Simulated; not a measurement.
All-electron atom: U87+ in [He] 2s2 2p1. Method: scalar-relativistic Kohn-Sham, BLYP, spin-unpolarised, spherical densities, finite nucleus; Fermi nuclear charge, rms radius 5.8571 fm; computed with a radial shooting solver on a logarithmic mesh with Libxc functionals.

Normalised radial functions P(r) = r R(r), r in bohr:

```
   r/bohr * 2p (the largest magnitude, 4.29, reaches the edge; | marks zero)
0.0006575 *
0.0007903 *
0.0009576 *
 0.001151 |*
 0.001384 |*
 0.001663 |*
 0.002015 | *
 0.002422 | *
 0.002911 |  *
   0.0035 |   *
  0.00424 |    *
 0.005097 |      *
 0.006127 |        *
 0.007364 |           *
 0.008923 |              *
  0.01073 |                   *
  0.01289 |                        *
   0.0155 |                             *
  0.01878 |                                    *
  0.02257 |                                          *
  0.02713 |                                                *
  0.03261 |                                                    *
   0.0392 |                                                      *
   0.0475 |                                                     *
  0.05709 |                                               *
  0.06862 |                                       *
  0.08249 |                             *
  0.09995 |                  *
   0.1201 |          *
   0.1444 |    *
   0.1736 | *
```

2p: eigenvalue -28362 eV, 0 radial nodes, <r> = 0.0511 bohr, 90 % of the charge inside 0.0832 bohr.

Timing: the calculation behind this needed 0.07 s on one thread (processor not recorded).
